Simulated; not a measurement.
Consider the ligand exchange at the Si–O bond: `CO[SiH](N)O[SiH3]` + NH₃ → `CO[SiH](N)N` + silanol.

Calculated with an electronic-structure code (gas phase, PBE0-D4/def2-TZVP geometries, no zero-point term in ΔE). CBS: MP2 limit from def2 TZ/QZ plus the TZ coupled-cluster correction, frozen cores. This one scheme is used for every species. DFT in def2-TZVPP. B3LYP here is the variant with VWN-RPA as its local correlation; programs differ in this. Each species was taken in one conformer, which may not be the lowest.

Problem. Is it downhill or uphill in electronic energy at CCSD(T)/CBS, and by how much? (Best estimate.)

Solution. Computed: Uphill: ΔE = +67.8 kJ/mol.

Problem. What do these levels give: r2SCAN-D4, ωB97X-V, ωB97M-V, r2SCAN, PBE0, B3LYP, MP2/def2-TZVPP, CCSD/def2-TZVPP, CCSD(T)/def2-TZVPP, MP2/def2-QZVPP, HF/CBS(def2), MP2/CBS(def2)? (Best estimate.)

Solution. The calculation gave: r2SCAN-D4 66.0, ωB97X-V 65.7, ωB97M-V 65.1, r2SCAN 64.6, PBE0 59.9, B3LYP 64.0, MP2/def2-TZVPP 66.5, CCSD/def2-TZVPP 68.6, CCSD(T)/def2-TZVPP 67.9, MP2/def2-QZVPP 67.0, HF/CBS(def2) 75.8, MP2/CBS(def2) 66.4 kJ/mol.

Largest T1 diagnostic among the species: 0.011.

The D4 term adds +5.5 kJ/mol with B3LYP and +3.5 kJ/mol with PBE0; it sums over pairs of atoms, weighted by their polarisabilities, and B3LYP, whose exchange is more repulsive, gets the larger term. In def2-TZVPP, CCSD(T) changes the Hartree–Fock value by −6.2 kJ/mol (the triples alone add −0.8 kJ/mol) and MP2 changes it by −7.5 kJ/mol.

Wall-clock times of runs on species here (4 to 15 atoms): PBE0-D4/def2-TZVPP single point (4 runs), 0.46 to 15 s each on 2 threads, plus one NVIDIA H100 GPU for 2 of the runs; PBE0-D4/def2-TZVP relaxation (4 runs), 2.4 to 98 s each on 2 threads, plus one NVIDIA H100 GPU for 2 of the runs. The processor was AMD EPYC 7R13 (where recorded). Some hosts and some GPUs were shared, so the times are rough. The program was a development build.
